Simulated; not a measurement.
`[SiH3]N[CH2][GeH3]` + `B[SiH2]F` → `F[SiH2][GeH3]` + `BCN[SiH3]`  (redistribution)

Gas-phase electronic energies from the program, PBE0-D4/def2-TZVP geometries. CCSD(T)/CBS is the MP2 limit (def2-TZVPP, def2-QZVPP) plus CCSD(T) − MP2 in def2-TZVPP, frozen cores. For Ge outer-core shells are correlated without core-valence functions, which leaves a few kJ/mol of doubt a bond. Scalar relativity is left out up to krypton. One conformer a species, not always the lowest.

| species | CCSD(T)/CBS(def2) energy (Eh) |
| --- | --- |
| `[SiH3]N[CH2][GeH3]` | -2463.35379 |
| `B[SiH2]F` | -416.08532 |
| `F[SiH2][GeH3]` | -2468.03899 |
| `BCN[SiH3]` | -411.42157 |

Question: Work out ΔE.

Answer: ΔE = (-2468.03899) + (-411.42157) − (-2463.35379) − (-416.08532) = -0.02145 Eh = -13.5 kcal/mol.

Largest T1 diagnostic among the species: 0.012.

At CCSD(T), def2-SVP lies +0.8 kcal/mol from the extrapolated value and def2-TZVPP +0.7 kcal/mol. Leaving LDA and LC-ωPBE aside and taking each functional with its dispersion term where it has one, the values, not all of them listed here, spread over 1.3 kcal/mol, from r2SCAN0-D4 to ωB97X-V. LDA lies −1.6 kcal/mol from PBE without D4.

Wall-clock times of runs on species here (7 to 13 atoms): LC-wPBE/def2-TZVPP single point (3 runs), 1.1 to 2.8 s each; PBE0-D4/def2-TZVP vibrational analysis (4 runs), 31 s to 2.3 min each. They ran on 2 to 4 threads of Intel Xeon 6975P-C or Intel Xeon Platinum 8488C (where recorded). Some hosts were shared with other jobs. The program was a development build.
